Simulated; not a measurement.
All-electron atom: Md38+ in [Kr] 4d10 4f14 5s2 5p1 (the NIST ground configuration).

All-electron calculation, scalar-relativistic Kohn-Sham, PBEsol, spin-polarised, spherical densities, finite nucleus; open shells are filled with parallel spins first (spin-orbit coupling, left out, can overturn this in heavy ions); Fermi nuclear charge, rms radius 5.89 fm (estimated from 0.836 A^(1/3) + 0.57 fm). Program: a radial shooting solver on a logarithmic mesh with Libxc functionals.

Energy parts (hartree):
| part | energy |
|---|---|
| total | -34881.9577 |
| kinetic | 43004.0118 |
| electron-nucleus | -86980.0413 |
| Hartree | 9594.1307 |
| exchange-correlation | -500.0589 |

Orbitals (lengths in bohr, moments of r in powers of bohr):
orbital  occ.  eigenvalue (hartree)      <r>
1s up       1             -5419.787  0.01181
1s down     1             -5419.770  0.01181
2s up       1             -1090.087  0.04950
2s down     1             -1090.078  0.04950
2p up       3             -881.8562  0.04749
2p down     3             -881.8425  0.04749
3s up       1             -317.4195   0.1279
3s down     1             -317.4085   0.1279
3p up       3             -260.7289   0.1343
3p down     3             -260.7172   0.1343
3d up       5             -218.6336   0.1227
3d down     5             -218.6223   0.1227
4s up       1             -117.4721   0.2722
4s down     1             -117.4535   0.2722
4p up       3             -98.75966   0.2960
4p down     3             -98.73836   0.2959
4d up       5             -82.55460   0.3033
4d down     5             -82.53007   0.3031
4f up       7             -66.50321   0.2883
4f down     7             -66.47888   0.2881
5s up       1             -57.82722   0.5131
5s down     1             -57.70165   0.5127
5p up       1             -50.74498   0.5590
5p down     0             -50.60804   0.5588

The highest occupied level is 5p up at -1380.8 eV. Spin moment in Bohr magnetons: 1. The density falls to 0.001 e/bohr^3 at r = 1.19 bohr. Summed over all electrons, <r^2> = 4.450 bohr^2, which gives a Langevin (diamagnetic) susceptibility term of -3.52 x 10^-6 cm^3/mol.

Time and hardware: the calculation behind this took 0.25 s of wall time on one thread (processor not recorded).
